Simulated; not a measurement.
Born–Oppenheimer molecular dynamics of CH₉BOSSi₂ (15 atoms, charge 0, multiplicity 1). It starts from a relaxed structure.

Method: RKS PBE-D4/STO-3G.

- ensemble: NVT, Langevin thermostat
- time step: 0.5 fs
- steps asked: 480
- set temperature: 500 K
- friction: 0.001 /fs
- seed: 338932

Frames 1 fs apart, positions in Å, forces in eV/Å.

Velocities at 130.0 fs (Å/ps):

```
C 0.06 2.02 -2.04
B -2.88 -0.20 -0.70
Si -2.05 -4.60 3.50
S -1.96 -3.60 -0.38
Si 7.65 5.01 2.51
O -0.72 4.25 3.22
H 19.43 14.14 -3.72
H -14.47 5.90 -2.07
H 5.24 -16.68 9.93
H -21.44 -2.41 6.24
H 22.99 -7.14 -1.71
H -13.56 0.08 -9.39
H -7.68 -12.49 14.39
H 8.20 -8.60 25.51
H -27.04 14.84 5.98
```

```xyz
15
Properties=species:S:1:pos:R:3:forces:R:3 time_fs=130.0 energy_less_start_eV=0.537 T=257
C -0.363 0.023 1.994 -1.56 0.39 -0.69
B 0.705 -0.721 1.176 -0.14 -0.36 0.23
Si 0.329 -1.104 -0.681 0.46 -1.18 0.88
S -1.052 -2.693 -1.086 0.29 -0.31 -0.58
Si -0.207 0.954 -1.271 1.34 1.24 -1.66
O -0.262 2.154 0.025 -0.75 -0.42 -0.10
H -0.471 1.081 1.508 0.02 -0.82 -0.12
H -0.097 0.186 3.028 -0.03 0.07 1.07
H -1.410 -0.433 1.910 1.17 0.60 0.19
H 1.793 -0.825 1.607 0.24 0.05 0.03
H 1.605 -1.453 -1.248 0.27 -0.12 -0.63
H -0.238 -3.230 -2.086 -0.49 0.31 0.52
H 0.917 1.297 -2.265 -1.22 0.11 0.90
H -1.478 1.021 -1.955 -0.30 0.27 -0.05
H 0.705 2.155 0.352 0.69 0.16 0.00
15
Properties=species:S:1:pos:R:3:forces:R:3 time_fs=131.0 energy_less_start_eV=0.524 T=272
C -0.364 0.025 1.992 -1.40 0.52 -0.52
B 0.702 -0.721 1.176 -0.44 -0.37 0.24
Si 0.327 -1.109 -0.677 1.01 -1.20 0.55
S -1.054 -2.696 -1.087 0.18 -0.24 -0.46
Si -0.199 0.959 -1.269 1.16 0.95 -1.09
O -0.263 2.158 0.028 -1.61 -0.48 -0.43
H -0.452 1.091 1.504 -0.18 -1.01 -0.09
H -0.112 0.192 3.031 0.07 0.04 0.96
H -1.399 -0.447 1.921 0.97 0.71 0.04
H 1.773 -0.828 1.614 0.65 0.01 0.13
H 1.629 -1.460 -1.253 -0.29 0.02 -0.37
H -0.254 -3.228 -2.093 -0.38 0.27 0.42
H 0.904 1.285 -2.247 -0.85 0.28 0.56
H -1.471 1.014 -1.930 -0.51 0.31 -0.22
H 0.683 2.171 0.359 1.62 0.19 0.28
15
Properties=species:S:1:pos:R:3:forces:R:3 time_fs=132.0 energy_less_start_eV=0.500 T=288
C -0.365 0.028 1.989 -0.81 0.65 0.10
B 0.699 -0.722 1.175 -0.58 -0.38 0.32
Si 0.326 -1.115 -0.673 1.46 -1.17 0.24
S -1.056 -2.700 -1.087 -0.03 -0.13 -0.23
Si -0.190 0.964 -1.267 0.67 0.60 -0.41
O -0.265 2.162 0.031 -1.65 -0.49 -0.46
H -0.434 1.092 1.499 -0.37 -0.97 -0.11
H -0.127 0.200 3.043 0.10 -0.03 0.46
H -1.378 -0.456 1.932 0.40 0.63 -0.13
H 1.757 -0.830 1.623 0.92 -0.01 0.18
H 1.648 -1.469 -1.261 -0.75 0.13 -0.14
H -0.273 -3.223 -2.095 -0.19 0.17 0.20
H 0.882 1.276 -2.223 -0.27 0.49 0.03
H -1.467 1.011 -1.908 -0.62 0.32 -0.32
H 0.677 2.190 0.368 1.70 0.20 0.28
15
Properties=species:S:1:pos:R:3:forces:R:3 time_fs=133.0 energy_less_start_eV=0.497 T=293
C -0.368 0.032 1.987 0.04 0.75 0.92
B 0.695 -0.723 1.176 -0.45 -0.43 0.48
Si 0.325 -1.121 -0.669 1.75 -1.08 -0.03
S -1.057 -2.703 -1.087 -0.28 0.02 0.07
Si -0.182 0.970 -1.265 -0.06 0.22 0.28
O -0.269 2.165 0.034 -0.87 -0.44 -0.16
H -0.419 1.082 1.493 -0.53 -0.70 -0.19
H -0.142 0.208 3.059 0.11 -0.11 -0.18
H -1.352 -0.460 1.942 -0.42 0.38 -0.29
H 1.750 -0.833 1.634 0.92 -0.02 0.12
H 1.661 -1.476 -1.271 -1.05 0.19 0.04
H -0.293 -3.219 -2.095 0.05 0.04 -0.09
H 0.857 1.274 -2.201 0.43 0.71 -0.61
H -1.468 1.012 -1.889 -0.58 0.32 -0.34
H 0.687 2.214 0.379 0.94 0.16 -0.02
15
Properties=species:S:1:pos:R:3:forces:R:3 time_fs=134.0 energy_less_start_eV=0.544 T=272
C -0.370 0.035 1.984 0.82 0.71 1.66
B 0.691 -0.725 1.176 -0.09 -0.51 0.71
Si 0.324 -1.127 -0.665 1.85 -0.95 -0.23
S -1.059 -2.707 -1.087 -0.51 0.16 0.36
Si -0.173 0.976 -1.263 -0.88 -0.13 0.82
O -0.272 2.169 0.038 0.18 -0.34 0.25
H -0.409 1.065 1.486 -0.65 -0.25 -0.31
H -0.156 0.215 3.074 0.13 -0.16 -0.73
H -1.331 -0.459 1.949 -1.22 0.07 -0.41
H 1.750 -0.835 1.646 0.69 0.00 -0.02
H 1.663 -1.481 -1.279 -1.16 0.21 0.14
H -0.314 -3.214 -2.098 0.28 -0.08 -0.36
H 0.836 1.278 -2.185 1.06 0.90 -1.19
H -1.475 1.016 -1.873 -0.38 0.30 -0.28
H 0.706 2.239 0.388 -0.11 0.06 -0.42
15
Properties=species:S:1:pos:R:3:forces:R:3 time_fs=135.0 energy_less_start_eV=0.585 T=252
C -0.371 0.039 1.983 1.11 0.42 2.04
B 0.687 -0.726 1.177 0.41 -0.58 0.99
Si 0.324 -1.134 -0.661 1.74 -0.75 -0.36
S -1.061 -2.710 -1.088 -0.65 0.24 0.55
Si -0.165 0.983 -1.261 -1.49 -0.38 1.06
O -0.276 2.172 0.041 1.03 -0.22 0.57
H -0.405 1.048 1.477 -0.71 0.24 -0.44
H -0.169 0.222 3.080 0.18 -0.15 -0.95
H -1.320 -0.458 1.951 -1.59 -0.09 -0.46
H 1.757 -0.838 1.657 0.30 0.04 -0.22
H 1.653 -1.484 -1.287 -1.06 0.18 0.15
H -0.332 -3.211 -2.104 0.40 -0.14 -0.52
H 0.824 1.290 -2.180 1.37 0.98 -1.50
H -1.486 1.023 -1.857 -0.11 0.27 -0.19
H 0.722 2.265 0.394 -0.95 -0.05 -0.71
15
Properties=species:S:1:pos:R:3:forces:R:3 time_fs=136.0 energy_less_start_eV=0.540 T=270
C -0.371 0.043 1.984 0.73 -0.09 1.96
B 0.683 -0.729 1.179 0.91 -0.64 1.23
Si 0.325 -1.141 -0.657 1.43 -0.52 -0.38
S -1.063 -2.713 -1.088 -0.66 0.24 0.56
Si -0.158 0.989 -1.258 -1.62 -0.46 0.86
O -0.279 2.176 0.045 1.44 -0.14 0.71
H -0.407 1.033 1.464 -0.69 0.61 -0.52
H -0.180 0.227 3.078 0.25 -0.09 -0.84
H -1.326 -0.458 1.948 -1.32 0.03 -0.45
H 1.768 -0.840 1.668 -0.13 0.07 -0.42
H 1.633 -1.486 -1.294 -0.77 0.09 0.07
H -0.346 -3.210 -2.115 0.41 -0.12 -0.52
H 0.825 1.313 -2.190 1.21 0.91 -1.34
H -1.497 1.032 -1.842 0.16 0.24 -0.10
H 0.730 2.292 0.393 -1.34 -0.14 -0.81
15
Properties=species:S:1:pos:R:3:forces:R:3 time_fs=137.0 energy_less_start_eV=0.431 T=329
C -0.370 0.047 1.985 -0.07 -0.62 1.39
B 0.680 -0.731 1.182 1.22 -0.65 1.39
Si 0.327 -1.149 -0.654 0.97 -0.24 -0.30
S -1.066 -2.716 -1.088 -0.55 0.16 0.39
Si -0.151 0.995 -1.256 -1.37 -0.37 0.31
O -0.282 2.179 0.049 1.37 -0.15 0.64
H -0.416 1.025 1.446 -0.62 0.75 -0.48
H -0.188 0.231 3.068 0.34 0.03 -0.43
H -1.342 -0.459 1.941 -0.65 0.31 -0.38
H 1.776 -0.842 1.674 -0.42 0.09 -0.54
H 1.605 -1.486 -1.300 -0.32 -0.03 -0.09
H -0.356 -3.209 -2.131 0.29 -0.02 -0.34
H 0.837 1.344 -2.213 0.66 0.69 -0.81
H -1.507 1.042 -1.827 0.39 0.20 -0.04
H 0.726 2.317 0.384 -1.23 -0.16 -0.72
15
Properties=species:S:1:pos:R:3:forces:R:3 time_fs=138.0 energy_less_start_eV=0.342 T=389
C -0.370 0.051 1.988 -0.93 -0.96 0.37
B 0.679 -0.735 1.186 1.28 -0.58 1.42
Si 0.329 -1.156 -0.650 0.40 0.05 -0.13
S -1.068 -2.719 -1.087 -0.37 0.05 0.13
Si -0.144 1.001 -1.253 -0.90 -0.19 -0.36
O -0.283 2.182 0.054 0.81 -0.28 0.41
H -0.430 1.024 1.424 -0.47 0.62 -0.31
H -0.193 0.236 3.053 0.40 0.18 0.21
H -1.365 -0.456 1.930 0.11 0.60 -0.24
H 1.781 -0.842 1.674 -0.54 0.09 -0.55
H 1.573 -1.485 -1.308 0.23 -0.17 -0.30
H -0.363 -3.208 -2.151 0.10 0.12 -0.06
H 0.855 1.382 -2.244 -0.02 0.39 -0.11
H -1.513 1.054 -1.812 0.53 0.17 -0.02
H 0.710 2.340 0.369 -0.64 -0.09 -0.46
15
Properties=species:S:1:pos:R:3:forces:R:3 time_fs=139.0 energy_less_start_eV=0.340 T=390
C -0.371 0.054 1.991 -1.59 -1.00 -0.80
B 0.678 -0.739 1.191 1.13 -0.45 1.37
Si 0.331 -1.163 -0.647 -0.15 0.32 0.06
S -1.071 -2.721 -1.087 -0.19 -0.05 -0.14
Si -0.138 1.007 -1.250 -0.40 0.01 -0.92
O -0.285 2.185 0.060 -0.11 -0.52 0.08
H -0.449 1.028 1.397 -0.25 0.31 -0.02
H -0.194 0.243 3.040 0.43 0.32 0.82
H -1.387 -0.448 1.916 0.69 0.76 -0.07
H 1.782 -0.840 1.669 -0.49 0.08 -0.48
H 1.543 -1.486 -1.319 0.75 -0.31 -0.53
H -0.369 -3.206 -2.171 -0.08 0.25 0.21
H 0.873 1.424 -2.276 -0.61 0.09 0.54
H -1.513 1.069 -1.795 0.53 0.12 -0.05
H 0.686 2.364 0.350 0.32 0.09 -0.08
15
Properties=species:S:1:pos:R:3:forces:R:3 time_fs=140.0 energy_less_start_eV=0.396 T=362
C -0.373 0.057 1.994 -1.84 -0.82 -1.55
B 0.677 -0.743 1.196 0.78 -0.29 1.21
Si 0.333 -1.171 -0.643 -0.53 0.52 0.21
S -1.074 -2.725 -1.087 -0.05 -0.11 -0.34
Si -0.132 1.013 -1.247 0.05 0.17 -1.29
O -0.286 2.187 0.066 -1.04 -0.80 -0.23
H -0.469 1.035 1.371 0.01 -0.01 0.28
H -0.192 0.254 3.035 0.37 0.39 1.01
H -1.403 -0.434 1.901 0.97 0.75 0.11
H 1.778 -0.838 1.659 -0.27 0.06 -0.33
H 1.520 -1.491 -1.334 1.09 -0.39 -0.67
H -0.375 -3.200 -2.188 -0.21 0.33 0.42
H 0.885 1.465 -2.306 -1.02 -0.16 1.03
H -1.507 1.085 -1.777 0.41 0.08 -0.13
H 0.665 2.388 0.331 1.29 0.30 0.26
15
Properties=species:S:1:pos:R:3:forces:R:3 time_fs=141.0 energy_less_start_eV=0.426 T=342
C -0.377 0.059 1.995 -1.62 -0.45 -1.67
B 0.678 -0.748 1.204 0.32 -0.12 0.95
Si 0.335 -1.178 -0.640 -0.59 0.62 0.20
S -1.077 -2.728 -1.086 0.03 -0.12 -0.46
Si -0.126 1.019 -1.245 0.35 0.25 -1.48
O -0.289 2.189 0.071 -1.39 -0.95 -0.32
H -0.490 1.042 1.349 0.28 -0.24 0.52
H -0.186 0.268 3.041 0.20 0.34 0.69
H -1.409 -0.412 1.888 0.87 0.55 0.26
H 1.772 -0.836 1.646 0.05 0.03 -0.12
H 1.507 -1.501 -1.355 1.11 -0.38 -0.63
H -0.382 -3.192 -2.201 -0.29 0.37 0.54
H 0.887 1.505 -2.327 -1.21 -0.35 1.32
H -1.497 1.103 -1.761 0.22 0.03 -0.22
H 0.655 2.413 0.315 1.66 0.42 0.42
```

Of the whole run (240 fs, mean temperature of the second half 313 K): The mean temperature of the second half is 37 % below the set value. A run of 0.24 ps of so small a system gives no equilibrium averages. Limits of this set-up: minimal basis.

Time of the run: 18 min on 1 thread of Intel(R) Xeon(R) Platinum 8488C (Sapphire Rapids), with other jobs on the host, peak memory 0.11 GiB.
